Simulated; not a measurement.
Po6+, configuration [Kr] 4d10 4f14 5s1 5p6 5d10 6s1 (not the ground configuration). All-electron calculation, scalar-relativistic Kohn-Sham, PBE, spin-polarised, spherical densities, finite nucleus; open shells are filled with parallel spins first (spin-orbit coupling, left out, can overturn this in heavy ions); Fermi nuclear charge, rms radius 5.5628 fm. Program: a radial shooting solver on a logarithmic mesh with Libxc functionals.

X-ray form factor f0, the Fourier transform of the density (f0(0) = 78):

sin(theta)/lambda (1/angstrom)  f0 (electrons)
0.05                                    77.441
0.1                                     75.830
0.15                                    73.346
0.2                                     70.239
0.25                                    66.772
0.3                                     63.177
0.4                                     56.258
0.5                                     50.233
0.6                                     45.210
0.8                                     37.416
1                                       31.363
1.25                                    25.287
1.5                                     20.762
2                                       15.622

Run time: the run behind this took 0.21 s of wall time on one thread (processor not recorded).
